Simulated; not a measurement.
`CCCCCCCCCCS` + `CC` → `CCCCCCCCCCCC` + H₂S  (formal exchange of groups at a C–S bond)

Calculated with an electronic-structure code (gas phase, PBE0-D4/def2-TZVP geometries, no zero-point term in ΔE). CBS: MP2 limit from def2 TZ/QZ plus the TZ coupled-cluster correction, frozen cores. This one scheme is used for every species. DFT in def2-TZVPP. One conformer a species, not always the lowest.

```json
{"level": "PBE-D4", "ΔE (kcal/mol)": "-0.4", "difference from CCSD(T)/CBS": "1.1"}
{"level": "r2SCAN-D4", "ΔE (kcal/mol)": "-0.7", "difference from CCSD(T)/CBS": "0.8"}
{"level": "ωB97M-V", "ΔE (kcal/mol)": "-1.8", "difference from CCSD(T)/CBS": "-0.3"}
{"level": "PBE-QIDH", "ΔE (kcal/mol)": "-0.1", "difference from CCSD(T)/CBS": "1.4"}
{"level": "r2SCAN", "ΔE (kcal/mol)": "0.7", "difference from CCSD(T)/CBS": "2.2"}
{"level": "MP2/def2-SVP", "ΔE (kcal/mol)": "-3.5", "difference from CCSD(T)/CBS": "-2.0"}
{"level": "HF/def2-TZVPP", "ΔE (kcal/mol)": "3.3", "difference from CCSD(T)/CBS": "4.8"}
{"level": "SCS-MP2/def2-TZVPP", "ΔE (kcal/mol)": "-1.0", "difference from CCSD(T)/CBS": "0.5"}
{"level": "CCSD/def2-TZVPP", "ΔE (kcal/mol)": "-1.9", "difference from CCSD(T)/CBS": "-0.4"}
{"level": "HF/def2-QZVPP", "ΔE (kcal/mol)": "3.3", "difference from CCSD(T)/CBS": "4.8"}
{"level": "CCSD(T)/CBS", "ΔE (kcal/mol)": "-1.5", "difference from CCSD(T)/CBS": "0"}
```

Largest T1 diagnostic among the species: 0.009.

Leaving LDA and LC-ωPBE aside and taking each functional with its dispersion term where it has one, the values, not all of them listed here, spread over 3.0 kcal/mol, from ωB97M-V to B2PLYP. LDA lies −5.0 kcal/mol from PBE without D4. In def2-TZVPP, CCSD(T) changes the Hartree–Fock value by −5.6 kcal/mol (the triples alone add −0.4 kcal/mol) and MP2 changes it by −5.3 kcal/mol. From BLYP to BHLYP (50 % exact exchange), in def2-TZVPP and without D4, ΔE moves by −2.4 kcal/mol.

CCSD(T)/CBS has its own doubt, a few kJ/mol and more with outer-core shells, so smaller differences from it don't rank the levels.

Wall-clock times of runs on species here (3 to 38 atoms): PBE0-D4/def2-TZVPP single point (4 runs), 0.25 to 3.1 s each on 2 to 11 threads, plus one NVIDIA H100 GPU for 2 of the runs; CCSD(T)/def2-SVP single point (4 runs), 0.15 to 9 s each on 2 to 11 threads, plus one NVIDIA H100 GPU for 2 of the runs; PBE0-D4/def2-TZVP relaxation (4 runs), 0.6 to 35 s each on 2 to 11 threads, plus one NVIDIA H100 GPU for 2 of the runs; CCSD(T)/def2-QZVPP single point (2 runs), 8 s to 4.8 min each on 2 threads. The processor was AMD EPYC 7R13 (where recorded). Some hosts were shared, and the program was a development build.
